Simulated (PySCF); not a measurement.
Point groups of optimised structures. Level of theory: PySCF, PBE0-D3(BJ)/def2-SVP geometry optimisation, gas phase. The symmetry is that of the one conformer found, every atom within 0.08 Å of its image; none is proved a minimum here.

(1) `[CH3:1][AsH:2][CH2:3][C:4](=[O:5])[N:6]([CH3:7])[CH3:8]` with C1–As2–C3–C4 76°, As2–C3–C4–O5 -8°: symmetry, top, dipole?

(2) `[N:1]#[C:2][SiH:3]1[O:4][SiH2:5][O:6][SiH2:7][O:8]1` with C2–Si3–O4–Si5 97°, Si3–O4–Si5–O6 11°, O4–Si5–O6–Si7 1°, Si5–O6–Si7–O8 -1°: symmetry, top, dipole?

(3) `[CH3:1][CH2:2][CH:3]([CH2:4][CH3:5])[GeH:6]1[CH2:7][CH:8]=[CH:9][CH2:10]1` with C1–C2–C3–C4 -178°, C2–C3–C4–C5 63°, C2–C3–Ge6–C7 -79°: symmetry, top, dipole?

(4) Point group, rotor type and polarity of `[O:1]=[CH:2][O:3][c:4]1[cH:5][cH:6][n:7][cH:8][cH:9]1` with O1–C2–O3–C4 0°, C2–O3–C4–C5 179°?

Answers

(1) C1; near-prolate asymmetric top; symmetry number 1; this conformer is chiral (no improper operation); dipole 4.06 D.

(2) Cs; asymmetric top; symmetry number 1; 2 operations, which sort the 13 atoms into 9 sets; dipole 3.30 D, in the ac plane, which is the mirror; A, B, C = 1786, 1037, 812.0 MHz; heavy atoms equivalent by symmetry: O4/O8, Si5/Si7.

(3) C1; asymmetric top; symmetry number 1; this conformer is chiral (no improper operation); dipole 0.77 D; A, B, C = 1523, 688.2, 530.9 MHz.

(4) Cs; asymmetric top; symmetry number 1; 2 operations, which sort the 14 atoms into 14 sets; dipole 2.37 D, in the ab plane, which is the mirror; A, B, C = 4471, 1163, 923.2 MHz; heavy atoms equivalent by symmetry: none.

Timing: 4 timed runs behind this (PBE0-D3(BJ)/def2-SVP geometry optimisation; inputs of 13 to 28 atoms) took 76 s to 16 min of wall time each, on one thread of Arm Neoverse V2 or Intel Xeon at 2.5 GHz (where recorded). Some hosts were shared with other jobs, which can slow a run.
